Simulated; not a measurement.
Input (CCSD(T)/def2-SVPD):

Input:
```yaml
crystal:
  periodic: [false, false, false]
  atoms:
    - {symbol: In, position_ang: [0.00000000, 0.00000000, 0.00000000]}
    - {symbol: Br, position_ang: [0.00000000, 0.00000000, 2.36845088]}
    - {symbol: Br, position_ang: [-0.00000000, -0.00000000, -2.36845088]}
basis:
  gaussian:
    orbitals: def2-SVPD
total_charge: 1
magnetization: {spin_polarized: false}
correlation: {method: ccsd_t, electrons: outside_noble_gas}
output: {forces: true}
```

End of the output:

```
integrals: 0.20 GiB planned
1206 factors; integrals over basis functions are off by at most 2.4e-4 eV
mean field: 0.80 GiB planned
mean field evaluation 1: about -145123.1843 eV, gradient 2.5e1 eV
mean field evaluation 2: about -145123.2132 eV, gradient 2.5e1 eV
mean field evaluation 4: about -145125.1027 eV, gradient 1.3e0 eV
mean field evaluation 8: about -145125.1134 eV, gradient 2.1e-5 eV
mean field evaluation 16: about -145125.1117 eV, gradient 5.7e-1 eV
mean field -145125.11335971 eV, -5333.2495466344 hartree, gradient 3.0e-6 eV, S^2 0.000000; 0 other end points of the search recorded, 0 dependent functions left out
37 core orbitals not correlated
reference -145125.11335971 eV, -5333.2495466344 hartree; 8, 8 occupied and 69, 69 virtual orbitals, 1206 factors
densities: 0.43 GiB planned
second order -7.61417518 eV of doubles, -0.00000000 eV of singles
coupled cluster: 0.31 GiB planned
cycle   1  -8.07331590 eV  change   -4.6e-1 eV  update   6.9e-2
cycle   2  -8.23304070 eV  change   -1.6e-1 eV  update   2.1e-2
cycle   3  -8.27290339 eV  change   -4.0e-2 eV  update   1.2e-2
cycle   4  -8.26968452 eV  change    3.2e-3 eV  update   2.9e-3
cycle   5  -8.26832083 eV  change    1.4e-3 eV  update   8.2e-4
cycle   6  -8.26823292 eV  change    8.8e-5 eV  update   2.3e-4
cycle   7  -8.26825117 eV  change   -1.8e-5 eV  update   5.7e-5
cycle   8  -8.26825945 eV  change   -8.3e-6 eV  update   1.9e-5
cycle   9  -8.26825689 eV  change    2.6e-6 eV  update   6.7e-6
cycle  10  -8.26825467 eV  change    2.2e-6 eV  update   2.3e-6
perturbative correction -0.27234681 eV, -0.0100085606 hartree
the calculation of the forces begins
Total energy: -145133.65396119 eV, -5333.5634079498 hartree
Atom 0 at     0.000000     0.000000     0.000000 Å, force     0.000000    -0.000000    -0.000001 eV/Å
Atom 1 at     0.000000     0.000000     2.368451 Å, force    -0.000000     0.000000     0.704772 eV/Å
Atom 2 at    -0.000000    -0.000000    -2.368451 Å, force     0.000000    -0.000000    -0.704771 eV/Å
Dipole moment:     0.000000    -0.000000    -0.000000 e Å
```
